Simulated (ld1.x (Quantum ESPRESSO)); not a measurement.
## Pseudopotential generation for Cr: PAW, PBE, scalar-relativistic.

The input file (ld1.x (Quantum ESPRESSO) 7.5):

```
&input
   title='Cr', zed=24., rel=1, dft='PBE', iswitch=3,
   config='[Ar] 3d5 4s1 4p0 4f-2',
   nld=4, rlderiv=2.55, eminld=-7.0, emaxld=5.0, deld=0.02
 /
 &inputp
   pseudotype=3, lpaw=.true., tm=.true., lloc=-1, rcloc=1.75,
   nlcc=.true., new_core_ps=.true., rcore=1.50,
   which_augfun='PSQ', rmatch_augfun=1.40,
   file_pseudopw='Cr.UPF', file_wfcaegen='ae.wfc', file_wfcncgen='nc.wfc', file_beta='beta', file_chi='chi', file_wfcusgen='us.wfc'
 /
7
3S  1  0   2.00   0.00  1.25  1.50  0.0
4S  2  0   1.00   0.00  1.25  1.50  0.0
3P  2  1   6.00   0.00  1.35  1.65  0.0
4P  3  1   0.00   0.00  1.35  1.65  0.0
3D  3  2   5.00   0.00  1.80  2.35  0.0
3D  3  2   0.00   1.15  1.80  2.35  0.0
4F  4  3  -2.00   0.35  1.70  2.10  0.0
 &test
   configts(1)='3s2 3p6 3d5 4s1 4p0'
 /
```

Command:

```bash
ld1.x < Cr.in > Cr.out
```

The program printed (shortened: banner, matrices, multipoles, cross overlaps and the repeated all-electron block are left out):

```
Program LD1 v.7.5

     !!!!!!!!!!!!!!!!!!! WARNING !!!!!!!!!!!!!!!!!!!!!!!
     Message from routine ld1_readin:
     US requires at least two energies per channel 4F
     !!!!!!!!!!!!!!!!!!!!!!!!!!!!!!!!!!!!!!!!!!!!!!!!!!!
     --------------------------- All-electron run ----------------------------

     Cr
     scalar relativistic calculation

     atomic number is 24.00
     dft =PBE   lsd =0 sic =0 latt =0  beta=0.20 tr2=1.0E-14
     Exchange-correlation= PBE
                           (   1   4   3   4   0   0   0)
     mesh =1183 r(mesh) =  99.18097 a.u. xmin = -7.00 dx = 0.01250
     1 Ry =  13.60569312 eV, c = 137.03599908

     n l     nl                  e(Ry)          e(Ha)          e(eV)
     1 0     1S 1( 2.00)      -432.2430      -216.1215     -5880.9659
     2 0     2S 1( 2.00)       -49.0343       -24.5172      -667.1462
     2 1     2P 1( 6.00)       -41.2106       -20.6053      -560.6988
     3 0     3S 1( 2.00)        -5.4382        -2.7191       -73.9910
     3 1     3P 1( 6.00)        -3.3400        -1.6700       -45.4429
     3 2     3D 1( 5.00)        -0.2141        -0.1070        -2.9129
     4 0     4S 1( 1.00)        -0.2945        -0.1473        -4.0069
     4 1     4P 1( 0.00)        -0.0727        -0.0363        -0.9885

     final scf error:  2.9E-15 reached in  30 iterations

     Etot =   -2101.058399 Ry,   -1050.529200 Ha,  -28586.355814 eV

     Ekin =    2122.324354 Ry,    1061.162177 Ha,   28875.693865 eV
     Encl =   -5013.937674 Ry,   -2506.968837 Ha,  -68218.097330 eV
     Eh   =     887.776586 Ry,     443.888293 Ha,   12078.815786 eV
     Exc  =     -97.221665 Ry,     -48.610832 Ha,   -1322.768135 eV

     normalization and overlap integrals

     s(1S/1S) =  1.000000  <r> =   0.0636  <r2> =    0.0054  r(max) =   0.0417
     s(2S/2S) =  1.000000  <r> =   0.2931  <r2> =    0.1015  r(max) =   0.2428
     s(2P/2P) =  1.000000  <r> =   0.2598  <r2> =    0.0831  r(max) =   0.1988
     s(3S/3S) =  1.000000  <r> =   0.9019  <r2> =    0.9400  r(max) =   0.7764
     s(3P/3P) =  1.000000  <r> =   0.9660  <r2> =    1.1034  r(max) =   0.7961
     s(3D/3D) =  1.000000  <r> =   1.5165  <r2> =    3.3298  r(max) =   0.8369
     s(4S/4S) =  1.000000  <r> =   3.4357  <r2> =   13.7956  r(max) =   2.7441
     s(4P/4P) =  1.000000  <r> =   5.2574  <r2> =   33.3166  r(max) =   3.9430

     ------------------------ End of All-electron run ------------------------

     --------------------- Generating PAW atomic setup --------------------

      Generating local potential from pseudized AE potential:
      Matching radius rcloc =   1.7500

      Local pseudo, rcloc= 1.772 Estimated cut-off energy=     7.90 Ry

      Computing core charge for nlcc:

       r > 1.51 : true rho core
      Core charge pseudized with two Bessel functions
      Integrated core pseudo-charge :   0.00
      Wfc-us  3S rcutus= 1.487  Estimated cut-off energy=    24.42 Ry
      Wfc-us  4S rcutus= 1.487  Estimated cut-off energy=    49.72 Ry
      Wfc-us  3P rcutus= 1.644  Estimated cut-off energy=    31.29 Ry
      Wfc-us  4P rcutus= 1.644  Estimated cut-off energy=    58.72 Ry
      Wfc-us  3D rcutus= 2.333  Estimated cut-off energy=    21.36 Ry
      Wfc-us  3D rcutus= 2.333  Estimated cut-off energy=    18.22 Ry
      Wfc-us  4F rcutus= 2.111  Estimated cut-off energy=    31.22 Ry

     Required augmentation: PSQ   radius:    1.400000

     Q pseudized with Bessel functions
     Expected ecutrho=     243.8290 due to l1=  3   l2=  3

     Estimated PAW energy = -247.529384 Ryd

     ------------------- End of pseudopotential generation -------------------

     Computing logarithmic derivative in   2.56181
     Computing logarithmic derivative in   2.56181
     Computing the partial wave expansion
     R is outside the sphere for l=    0 j= 0.00
     R is outside the sphere for l=    0 j= 0.00
     R is outside the sphere for l=    1 j= 0.00
     R is outside the sphere for l=    1 j= 0.00
     R is outside the sphere for l=    2 j= 0.00
     R is outside the sphere for l=    2 j= 0.00
     R is outside the sphere for l=    3 j= 0.00

     ---------------------- Testing the pseudopotential ----------------------

     Cr
     scalar relativistic calculation

     atomic number is 24.00   valence charge is 14.00
     dft = SLA  PW   PBX  PBC   lsd =0 sic =0 latt =0  beta=0.20 tr2=1.0E-14
     mesh =1183 r(mesh) =  99.18097 xmin = -7.00 dx = 0.01250

     n l     nl             e AE (Ry)        e PS (Ry)    De AE-PS (Ry)
     1 0     3S   1( 2.00)       -5.43824       -5.43825        0.00000
     2 1     3P   1( 6.00)       -3.33999       -3.34000        0.00001
     3 2     3D   1( 5.00)       -0.21409       -0.21410        0.00001
     2 0     4S   1( 1.00)       -0.29450       -0.29451        0.00001
     3 1     4P   1( 0.00)       -0.07265       -0.07266        0.00001

     eps = 4.9E-15  iter =  6

     Etot =   -2101.058399 Ry,   -1050.529200 Ha,  -28586.355814 eV
     Etotps =  -247.529376 Ry,    -123.764688 Ha,   -3367.808724 eV

     Ekin =     199.435897 Ry,      99.717948 Ha,    2713.463611 eV
     Encl =    -496.975492 Ry,    -248.487746 Ha,   -6761.696028 eV
     Ehrt =     147.231901 Ry,      73.615950 Ha,    2003.192059 eV
     Ecxc =     -97.221682 Ry,     -48.610841 Ha,   -1322.768366 eV
     (Ecc =      -0.000197 Ry,      -0.000098 Ha,      -0.002679 eV)

     ---------------------- End of pseudopotential test ----------------------
```

Generation and configuration tests took about 2.3 s on one core of a shared server CPU.

Transferability test of the new file with ld1.x, input:

```
&input
   title='Cr', zed=24., rel=1, dft='PBE', iswitch=2,
   config='[Ar] 3d5 4s1 4p0 4f-2'
 /
 &test
   file_pseudo='Cr.UPF', nconf=8,
   configts(1)='3s2 3p6 3d5 4s1 4p0',
   configts(2)='3s2 3p6 3d5 4s0 4p0',
   configts(3)='3s2 3p6 3d4 4s0 4p0',
   configts(4)='3s2 3p6 3d3 4s0 4p0',
   configts(5)='3s2 3p6 3d5 4s0.5 4p0',
   configts(6)='3s2 3p6 3d5 4s0 4p1',
   configts(7)='3s2 3p5 3d5 4s1 4p0',
   configts(8)='3s2 3p6 3d6 4s0 4p0'
 /
```

```bash
ld1.x < Cr.test.in > Cr.test.out
```

Pseudopotential blocks of its output, shortened (energy terms left out; the distinct warnings before each block abridged to one line each):

```
     ---------------------- Testing the pseudopotential ----------------------

     n l     nl             e AE (Ry)        e PS (Ry)    De AE-PS (Ry)
     1 0     3S   1( 2.00)       -5.43824       -5.43825        0.00000
     2 1     3P   1( 6.00)       -3.33999       -3.34000        0.00001
     3 2     3D   1( 5.00)       -0.21409       -0.21410        0.00001
     2 0     4S   1( 1.00)       -0.29450       -0.29451        0.00001
     3 1     4P   1( 0.00)       -0.07265       -0.07266        0.00001

     eps = 4.9E-15  iter =  6

     Etot =   -2101.058399 Ry,   -1050.529200 Ha,  -28586.355814 eV
     Etotps =  -247.529376 Ry,    -123.764688 Ha,   -3367.808724 eV

     ---------------------- End of pseudopotential test ----------------------

          ---------------------- Testing the pseudopotential ----------------------

     n l     nl             e AE (Ry)        e PS (Ry)    De AE-PS (Ry)
     1 0     3S   1( 2.00)       -5.95220       -5.95133       -0.00086
     2 1     3P   1( 6.00)       -3.85684       -3.85619       -0.00065
     3 2     3D   1( 5.00)       -0.72577       -0.72550       -0.00026
     2 0     4S   1( 0.00)       -0.73147       -0.73192        0.00045
     3 1     4P   1( 0.00)       -0.44104       -0.44138        0.00034

     eps = 9.8E-15  iter = 10

     Etot =   -2100.551196 Ry,   -1050.275598 Ha,  -28579.454958 eV
     Etotps =  -247.021894 Ry,    -123.510947 Ha,   -3360.904090 eV
     dEtot_ae =       0.507204 Ry
     dEtot_ps =       0.507481 Ry,   Delta E=      -0.000278 Ry

     ---------------------- End of pseudopotential test ----------------------

          ---------------------- Testing the pseudopotential ----------------------

     n l     nl             e AE (Ry)        e PS (Ry)    De AE-PS (Ry)
     1 0     3S   1( 2.00)       -6.99316       -6.99416        0.00100
     2 1     3P   1( 6.00)       -4.88474       -4.88565        0.00090
     3 2     3D   1( 4.00)       -1.67988       -1.68057        0.00069
     2 0     4S   1( 0.00)       -1.37009       -1.37008       -0.00002
     3 1     4P   1( 0.00)       -0.98872       -0.98870       -0.00002

     eps = 6.3E-16  iter =  9

     Etot =   -2099.371357 Ry,   -1049.685678 Ha,  -28563.402430 eV
     Etotps =  -245.842288 Ry,    -122.921144 Ha,   -3344.854721 eV
     dEtot_ae =       1.687043 Ry
     dEtot_ps =       1.687088 Ry,   Delta E=      -0.000046 Ry

     ---------------------- End of pseudopotential test ----------------------

          Warning: n=1, l=0 expected 0 nodes, found 1
     Warning: n=3, l=2 expected 0 nodes, found 1
     ---------------------- Testing the pseudopotential ----------------------

     n l     nl             e AE (Ry)        e PS (Ry)    De AE-PS (Ry)
     1 0     3S   1( 2.00)       -8.28423       -8.29473        0.01050  !
     2 1     3P   1( 6.00)       -6.15492       -6.16466        0.00974  !
     3 2     3D   1( 3.00)       -2.87533       -2.88263        0.00730  !
     2 0     4S   1( 0.00)       -2.13084       -2.13265        0.00182
     3 1     4P   1( 0.00)       -1.66504       -1.66645        0.00141

     eps = 2.4E-15  iter =  9

     Etot =   -2097.111372 Ry,   -1048.555686 Ha,  -28532.653769 eV
     Etotps =  -243.578696 Ry,    -121.789348 Ha,   -3314.056991 eV
     dEtot_ae =       3.947027 Ry
     dEtot_ps =       3.950680 Ry,   Delta E=      -0.003652 Ry

     ---------------------- End of pseudopotential test ----------------------

          ---------------------- Testing the pseudopotential ----------------------

     n l     nl             e AE (Ry)        e PS (Ry)    De AE-PS (Ry)
     1 0     3S   1( 2.00)       -5.67991       -5.67954       -0.00037
     2 1     3P   1( 6.00)       -3.58319       -3.58292       -0.00027
     3 2     3D   1( 5.00)       -0.45608       -0.45600       -0.00008
     2 0     4S   1( 0.50)       -0.50443       -0.50463        0.00020
     3 1     4P   1( 0.00)       -0.24687       -0.24699        0.00012

     eps = 2.5E-15  iter = 11

     Etot =   -2100.859459 Ry,   -1050.429729 Ha,  -28583.649091 eV
     Etotps =  -247.330358 Ry,    -123.665179 Ha,   -3365.100950 eV
     dEtot_ae =       0.198940 Ry
     dEtot_ps =       0.199018 Ry,   Delta E=      -0.000077 Ry

     ---------------------- End of pseudopotential test ----------------------

          ---------------------- Testing the pseudopotential ----------------------

     n l     nl             e AE (Ry)        e PS (Ry)    De AE-PS (Ry)
     1 0     3S   1( 2.00)       -5.54083       -5.54030       -0.00053
     2 1     3P   1( 6.00)       -3.44382       -3.44342       -0.00040
     3 2     3D   1( 5.00)       -0.31390       -0.31373       -0.00017
     2 0     4S   1( 0.00)       -0.36372       -0.36385        0.00013
     3 1     4P   1( 1.00)       -0.12692       -0.12697        0.00005

     eps = 7.6E-15  iter = 15

     Etot =   -2100.829013 Ry,   -1050.414507 Ha,  -28583.234856 eV
     Etotps =  -247.299918 Ry,    -123.649959 Ha,   -3364.686790 eV
     dEtot_ae =       0.229386 Ry
     dEtot_ps =       0.229458 Ry,   Delta E=      -0.000072 Ry

     ---------------------- End of pseudopotential test ----------------------

          ---------------------- Testing the pseudopotential ----------------------

     n l     nl             e AE (Ry)        e PS (Ry)    De AE-PS (Ry)
     1 0     3S   1( 2.00)       -6.40541       -6.40967        0.00426
     2 1     3P   1( 5.00)       -4.29397       -4.29795        0.00398
     3 2     3D   1( 5.00)       -1.08328       -1.08515        0.00188
     2 0     4S   1( 1.00)       -0.84954       -0.84895       -0.00059
     3 1     4P   1( 0.00)       -0.52202       -0.52172       -0.00030

     eps = 6.4E-15  iter = 11

     Etot =   -2097.272263 Ry,   -1048.636131 Ha,  -28534.842803 eV
     Etotps =  -243.740797 Ry,    -121.870398 Ha,   -3316.262484 eV
     dEtot_ae =       3.786136 Ry
     dEtot_ps =       3.788579 Ry,   Delta E=      -0.002442 Ry

     ---------------------- End of pseudopotential test ----------------------

          ---------------------- Testing the pseudopotential ----------------------

     n l     nl             e AE (Ry)        e PS (Ry)    De AE-PS (Ry)
     1 0     3S   1( 2.00)       -5.27528       -5.27561        0.00034
     2 1     3P   1( 6.00)       -3.18328       -3.18376        0.00048
     3 2     3D   1( 6.00)       -0.09794       -0.09857        0.00063
     2 0     4S   1( 0.00)       -0.26129       -0.26194        0.00065
     3 1     4P   1( 0.00)       -0.06238       -0.06286        0.00048

     eps = 2.6E-15  iter = 24

     Etot =   -2100.931120 Ry,   -1050.465560 Ha,  -28584.624093 eV
     Etotps =  -247.401959 Ry,    -123.700979 Ha,   -3366.075129 eV
     dEtot_ae =       0.127279 Ry
     dEtot_ps =       0.127417 Ry,   Delta E=      -0.000138 Ry

     ---------------------- End of pseudopotential test ----------------------
```
